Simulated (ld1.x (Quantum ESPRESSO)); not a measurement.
**Pseudopotential generation for Fe (Z = 26): ultrasoft, LDA (PZ), scalar-relativistic.**

ld1.x (Quantum ESPRESSO) 7.5 was run on this input:

```
&input
   title='Fe', zed=26., rel=1, dft='PZ', iswitch=3,
   config='[Ar] 3d6 4s2 4p0',
   nld=3, rlderiv=2.50, eminld=-6.0, emaxld=5.0, deld=0.02
 /
 &inputp
   pseudotype=3, tm=.true., lloc=-1, rcloc=1.65,
   nlcc=.true.,
   file_pseudopw='Fe.UPF', file_wfcaegen='ae.wfc', file_wfcncgen='nc.wfc', file_beta='beta', file_chi='chi', file_wfcusgen='us.wfc'
 /
6
4S  1  0   2.00   0.00  1.70  2.30  0.0
4S  1  0   0.00   0.65  1.70  2.30  0.0
3P  2  1   6.00   0.00  1.20  1.25  0.0
4P  3  1   0.00   0.00  1.20  1.25  0.0
3D  3  2   6.00   0.00  1.20  1.65  0.0
3D  3  2   0.00   0.30  1.20  1.65  0.0
 &test
   configts(1)='3p6 3d6 4s2 4p0'
 /
```

Command:

```bash
ld1.x < Fe.in > Fe.out
```

Output (shortened: banner, matrices, multipoles, cross overlaps and the repeated all-electron block are left out):

```
Program LD1 v.7.5
     --------------------------- All-electron run ----------------------------

     Fe
     scalar relativistic calculation

     atomic number is 26.00
     dft =PZ   lsd =0 sic =0 latt =0  beta=0.20 tr2=1.0E-14
     Exchange-correlation= PZ
                           (   1   1   0   0   0   0   0)
     mesh =1191 r(mesh) = 101.18024 a.u. xmin = -7.00 dx = 0.01250
     1 Ry =  13.60569312 eV, c = 137.03599908

     n l     nl                  e(Ry)          e(Ha)          e(eV)
     1 0     1S 1( 2.00)      -513.2623      -256.6312     -6983.2895
     2 0     2S 1( 2.00)       -60.1147       -30.0574      -817.9028
     2 1     2P 1( 6.00)       -51.3023       -25.6511      -698.0030
     3 0     3S 1( 2.00)        -6.8730        -3.4365       -93.5114
     3 1     3P 1( 6.00)        -4.4045        -2.2023       -59.9266
     3 2     3D 1( 6.00)        -0.5696        -0.2848        -7.7505
     4 0     4S 1( 2.00)        -0.4034        -0.2017        -5.4888
     4 1     4P 1( 0.00)        -0.1055        -0.0528        -1.4354

     final scf error:  3.0E-15 reached in  27 iterations

     Etot =   -2540.370445 Ry,   -1270.185223 Ha,  -34563.500698 eV

     Ekin =    2569.564854 Ry,    1284.782427 Ha,   34960.710863 eV
     Encl =   -6079.342635 Ry,   -3039.671318 Ha,  -82713.670284 eV
     Eh   =    1075.877443 Ry,     537.938722 Ha,   14638.058333 eV
     Exc  =    -106.470108 Ry,     -53.235054 Ha,   -1448.599610 eV

     normalization and overlap integrals

     s(1S/1S) =  1.000000  <r> =   0.0586  <r2> =    0.0046  r(max) =   0.0385
     s(2S/2S) =  1.000000  <r> =   0.2676  <r2> =    0.0845  r(max) =   0.2241
     s(2P/2P) =  1.000000  <r> =   0.2358  <r2> =    0.0684  r(max) =   0.1790
     s(3S/3S) =  1.000000  <r> =   0.8122  <r2> =    0.7625  r(max) =   0.6990
     s(3P/3P) =  1.000000  <r> =   0.8587  <r2> =    0.8715  r(max) =   0.7167
     s(3D/3D) =  1.000000  <r> =   1.1407  <r2> =    1.7632  r(max) =   0.7078
     s(4S/4S) =  1.000000  <r> =   2.9632  <r2> =   10.2249  r(max) =   2.3795
     s(4P/4P) =  1.000000  <r> =   4.3255  <r2> =   22.4724  r(max) =   3.2933

     ------------------------ End of All-electron run ------------------------

     --------------------- Generating US pseudopotential ---------------------

      Generating local potential from pseudized AE potential:
      Matching radius rcloc =   1.6500

      Local pseudo, rcloc= 1.635 Estimated cut-off energy=     9.24 Ry

      Computing core charge for nlcc:

       r > 0.40 : true rho core
       r < 0.40 : rho core = a sin(br)/r    a=  43.01  b=   6.50

      Integrated core pseudo-charge :   5.42

      Wfc   4S  rcut= 1.719  Using Troullier-Martins method
      Wfc-us  4S rcutus= 2.321  Estimated cut-off energy=     8.17 Ry

      Wfc   4S  rcut= 1.719  Using Troullier-Martins method
      Wfc-us  4S rcutus= 2.321  Estimated cut-off energy=    10.01 Ry

      Wfc   3P  rcut= 1.212  Using Troullier-Martins method
      Wfc-us  3P rcutus= 1.242  Estimated cut-off energy=    53.46 Ry

      Wfc   4P  rcut= 1.212  Using Troullier-Martins method
      Wfc-us  4P rcutus= 1.242  Estimated cut-off energy=    93.75 Ry

      Wfc   3D  rcut= 1.212  Using Troullier-Martins method
      Wfc-us  3D rcutus= 1.635  Estimated cut-off energy=    43.50 Ry

      Wfc   3D  rcut= 1.212  Using Troullier-Martins method
      Wfc-us  3D rcutus= 1.635  Estimated cut-off energy=    59.94 Ry

     ------------------- End of pseudopotential generation -------------------

     Computing logarithmic derivative in   2.48600
     Computing logarithmic derivative in   2.48600
     Computing the partial wave expansion
     R is outside the sphere for l=    0 j= 0.00
     R is outside the sphere for l=    0 j= 0.00
     R is outside the sphere for l=    1 j= 0.00
     R is outside the sphere for l=    1 j= 0.00
     R is outside the sphere for l=    2 j= 0.00
     R is outside the sphere for l=    2 j= 0.00

     ---------------------- Testing the pseudopotential ----------------------

     Fe
     scalar relativistic calculation

     atomic number is 26.00   valence charge is 14.00
     dft =PZ   lsd =0 sic =0 latt =0  beta=0.20 tr2=1.0E-14
     mesh =1191 r(mesh) = 101.18024 xmin = -7.00 dx = 0.01250

     n l     nl             e AE (Ry)        e PS (Ry)    De AE-PS (Ry)
     2 1     3P   1( 6.00)       -4.40452       -4.40452       -0.00000
     3 2     3D   1( 6.00)       -0.56965       -0.56965        0.00000
     1 0     4S   1( 2.00)       -0.40342       -0.40342        0.00000
     3 1     4P   1( 0.00)       -0.10550       -0.06818       -0.03732  !

     eps = 5.7E-15  iter =  4

     Etot =   -2540.370445 Ry,   -1270.185223 Ha,  -34563.500698 eV
     Etotps =  -192.624620 Ry,     -96.312310 Ha,   -2620.791469 eV

     Ekin =      58.661330 Ry,      29.330665 Ha,     798.128055 eV
     Encl =    -359.644015 Ry,    -179.822008 Ha,   -4893.206106 eV
     Ehrt =     153.043139 Ry,      76.521569 Ha,    2082.257977 eV
     Ecxc =     -38.251281 Ry,     -19.125640 Ha,    -520.435190 eV
     (Ecc =     -13.569490 Ry,      -6.784745 Ha,    -184.622317 eV)
     Epseu=      -6.433792 Ry,      -3.216896 Ha,     -87.536205 eV

     ---------------------- End of pseudopotential test ----------------------
```

Generation and configuration tests took about 3.5 s on one core of a shared server CPU.

Transferability test of the new file with ld1.x, input:

```
&input
   title='Fe', zed=26., rel=1, dft='PZ', iswitch=2,
   config='[Ar] 3d6 4s2 4p0'
 /
 &test
   file_pseudo='Fe.UPF', nconf=10,
   configts(1)='3p6 3d6 4s2 4p0',
   configts(2)='3p6 3d6 4s1 4p0',
   configts(3)='3p6 3d6 4s0 4p0',
   configts(4)='3p6 3d5 4s0 4p0',
   configts(5)='3p5 3d6 4s2 4p0',
   configts(6)='3p6 3d5 4s2 4p1',
   configts(7)='3p6 3d6 4s0 4p2',
   configts(8)='3p6 3d7 4s0 4p0',
   configts(9)='3p6 3d6 4s2 4p0', lsdts(9)=1,
   configts(10)='3p6 3d6 4s1 4p0', lsdts(10)=1
 /
```

```bash
ld1.x < Fe.test.in > Fe.test.out
```

Pseudopotential blocks of its output, shortened (energy terms left out; the distinct warnings before each block abridged to one line each):

```
     ---------------------- Testing the pseudopotential ----------------------

     n l     nl             e AE (Ry)        e PS (Ry)    De AE-PS (Ry)
     2 1     3P   1( 6.00)       -4.40452       -4.40452       -0.00000
     3 2     3D   1( 6.00)       -0.56965       -0.56965        0.00000
     1 0     4S   1( 2.00)       -0.40342       -0.40342        0.00000
     3 1     4P   1( 0.00)       -0.10550       -0.06818       -0.03732  !

     eps = 5.7E-15  iter =  4

     Etot =   -2540.370445 Ry,   -1270.185223 Ha,  -34563.500698 eV
     Etotps =  -192.624620 Ry,     -96.312310 Ha,   -2620.791469 eV

     ---------------------- End of pseudopotential test ----------------------

          ---------------------- Testing the pseudopotential ----------------------

     n l     nl             e AE (Ry)        e PS (Ry)    De AE-PS (Ry)
     2 1     3P   1( 6.00)       -5.03768       -5.03448       -0.00320
     3 2     3D   1( 6.00)       -1.19594       -1.19434       -0.00160
     1 0     4S   1( 1.00)       -0.92859       -0.92930        0.00071
     3 1     4P   1( 0.00)       -0.55469       -0.47891       -0.07578  !

     eps = 5.1E-15  iter =  9

     Etot =   -2539.710356 Ry,   -1269.855178 Ha,  -34554.519721 eV
     Etotps =  -191.964184 Ry,     -95.982092 Ha,   -2611.805779 eV
     dEtot_ae =       0.660090 Ry
     dEtot_ps =       0.660436 Ry,   Delta E=      -0.000346 Ry

     ---------------------- End of pseudopotential test ----------------------

          Warning: n=2, l=1 expected 0 nodes, found 1
     ---------------------- Testing the pseudopotential ----------------------

     n l     nl             e AE (Ry)        e PS (Ry)    De AE-PS (Ry)
     2 1     3P   1( 6.00)       -5.76799       -5.75959       -0.00840  !
     3 2     3D   1( 6.00)       -1.91334       -1.90908       -0.00426
     1 0     4S   1( 0.00)       -1.49677       -1.49969        0.00292
     3 1     4P   1( 0.00)       -1.05270       -0.93398       -0.11872  !

     eps = 2.3E-16  iter =  8

     Etot =   -2538.498203 Ry,   -1269.249101 Ha,  -34538.027538 eV
     Etotps =  -190.750327 Ry,     -95.375163 Ha,   -2595.290408 eV
     dEtot_ae =       1.872243 Ry
     dEtot_ps =       1.874293 Ry,   Delta E=      -0.002051 Ry

     ---------------------- End of pseudopotential test ----------------------

          ---------------------- Testing the pseudopotential ----------------------

     n l     nl             e AE (Ry)        e PS (Ry)    De AE-PS (Ry)
     2 1     3P   1( 6.00)       -7.12183       -7.11677       -0.00506  !
     3 2     3D   1( 5.00)       -3.19807       -3.19241       -0.00566  !
     1 0     4S   1( 0.00)       -2.30301       -2.30064       -0.00237
     3 1     4P   1( 0.00)       -1.76774       -1.57143       -0.19632  !

     eps = 5.5E-15  iter = 17

     Etot =   -2535.960388 Ry,   -1267.980194 Ha,  -34503.498805 eV
     Etotps =  -188.217488 Ry,     -94.108744 Ha,   -2560.829384 eV
     dEtot_ae =       4.410058 Ry
     dEtot_ps =       4.407132 Ry,   Delta E=       0.002926 Ry

     ---------------------- End of pseudopotential test ----------------------

          Warning: n=3, l=2 expected 0 nodes, found 1
     ---------------------- Testing the pseudopotential ----------------------

     n l     nl             e AE (Ry)        e PS (Ry)    De AE-PS (Ry)
     2 1     3P   1( 5.00)       -5.57656       -5.58484        0.00829  !
     3 2     3D   1( 6.00)       -1.66297       -1.67227        0.00930  !
     1 0     4S   1( 2.00)       -1.05997       -1.05632       -0.00365
     3 1     4P   1( 0.00)       -0.64284       -0.54359       -0.09925  !

     eps = 5.1E-15  iter = 20

     Etot =   -2535.403070 Ry,   -1267.701535 Ha,  -34495.916118 eV
     Etotps =  -187.651856 Ry,     -93.825928 Ha,   -2553.133561 eV
     dEtot_ae =       4.967375 Ry
     dEtot_ps =       4.972765 Ry,   Delta E=      -0.005390 Ry

     ---------------------- End of pseudopotential test ----------------------

          ---------------------- Testing the pseudopotential ----------------------

     n l     nl             e AE (Ry)        e PS (Ry)    De AE-PS (Ry)
     2 1     3P   1( 6.00)       -4.94732       -5.01974        0.07242  !
     3 2     3D   1( 5.00)       -1.05394       -1.12024        0.06629  !
     1 0     4S   1( 2.00)       -0.56301       -0.60216        0.03915  !
     3 1     4P   1( 1.00)       -0.20197       -0.16670       -0.03527  !

     eps = 8.6E-15  iter = 23

     Etot =   -2539.719125 Ry,   -1269.859562 Ha,  -34554.639027 eV
     Etotps =  -191.906711 Ry,     -95.953356 Ha,   -2611.023819 eV
     dEtot_ae =       0.651321 Ry
     dEtot_ps =       0.717909 Ry,   Delta E=      -0.066588 Ry

     ---------------------- End of pseudopotential test ----------------------

          ---------------------- Testing the pseudopotential ----------------------

     n l     nl             e AE (Ry)        e PS (Ry)    De AE-PS (Ry)
     2 1     3P   1( 6.00)       -4.64161       -4.73607        0.09447  !
     3 2     3D   1( 6.00)       -0.79775       -0.89241        0.09466  !
     1 0     4S   1( 0.00)       -0.54615       -0.61070        0.06455  !
     3 1     4P   1( 2.00)       -0.21134       -0.19841       -0.01293  !

     eps = 6.7E-15  iter = 22

     Etot =   -2539.737380 Ry,   -1269.868690 Ha,  -34554.887410 eV
     Etotps =  -191.877645 Ry,     -95.938822 Ha,   -2610.628353 eV
     dEtot_ae =       0.633065 Ry
     dEtot_ps =       0.746975 Ry,   Delta E=      -0.113910 Ry

     ---------------------- End of pseudopotential test ----------------------

          ---------------------- Testing the pseudopotential ----------------------

     n l     nl             e AE (Ry)        e PS (Ry)    De AE-PS (Ry)
     2 1     3P   1( 6.00)       -4.65524       -4.64757       -0.00768  !
     3 2     3D   1( 7.00)       -0.86763       -0.86588       -0.00175
     1 0     4S   1( 0.00)       -0.81037       -0.81493        0.00456
     3 1     4P   1( 0.00)       -0.46767       -0.40782       -0.05985  !

     eps = 5.9E-15  iter = 13

     Etot =   -2539.866303 Ry,   -1269.933151 Ha,  -34556.641492 eV
     Etotps =  -192.115365 Ry,     -96.057683 Ha,   -2613.862707 eV
     dEtot_ae =       0.504142 Ry
     dEtot_ps =       0.509255 Ry,   Delta E=      -0.005112 Ry

     ---------------------- End of pseudopotential test ----------------------

          ---------------------- Testing the pseudopotential ----------------------

     n l     nl             e AE (Ry)        e PS (Ry)    De AE-PS (Ry)
     2 1     3P   1( 3.00)       -4.50726       -4.51321        0.00595  !
     3 2     3D   1( 5.00)       -0.66212       -0.66521        0.00310
     1 0     4S   1( 1.00)       -0.42649       -0.42581       -0.00068
     3 1     4P   1( 0.00)       -0.11516       -0.07285       -0.04231  !
     2 1     3P   2( 3.00)       -4.22152       -4.20758       -0.01394  !
     3 2     3D   2( 1.00)       -0.41365       -0.40566       -0.00798  !
     1 0     4S   2( 1.00)       -0.37314       -0.37397        0.00083
     3 1     4P   2( 0.00)       -0.09551       -0.06432       -0.03119  !

     eps = 9.1E-15  iter = 16

     Etot =   -2540.619508 Ry,   -1270.309754 Ha,  -34566.889373 eV
     Etotps =  -192.884964 Ry,     -96.442482 Ha,   -2624.333627 eV
     dEtot_ae =      -0.249063 Ry
     dEtot_ps =      -0.260344 Ry,   Delta E=       0.011281 Ry

     ---------------------- End of pseudopotential test ----------------------

          ---------------------- Testing the pseudopotential ----------------------

     n l     nl             e AE (Ry)        e PS (Ry)    De AE-PS (Ry)
     2 1     3P   1( 3.00)       -5.13548       -5.13837        0.00289
     3 2     3D   1( 5.00)       -1.28842       -1.29012        0.00170
     1 0     4S   1( 1.00)       -0.97592       -0.97603        0.00011
     3 1     4P   1( 0.00)       -0.58845       -0.50351       -0.08494  !
     2 1     3P   2( 3.00)       -4.84196       -4.82640       -0.01556  !
     3 2     3D   2( 1.00)       -1.01420       -1.00513       -0.00907  !
     1 0     4S   2( 0.00)       -0.82884       -0.83073        0.00189
     3 1     4P   2( 0.00)       -0.48068       -0.41989       -0.06079  !

     eps = 2.1E-15  iter = 15

     Etot =   -2540.016654 Ry,   -1270.008327 Ha,  -34558.687121 eV
     Etotps =  -192.280841 Ry,     -96.140420 Ha,   -2616.114111 eV
     dEtot_ae =       0.353791 Ry
     dEtot_ps =       0.343779 Ry,   Delta E=       0.010012 Ry

     ---------------------- End of pseudopotential test ----------------------
```
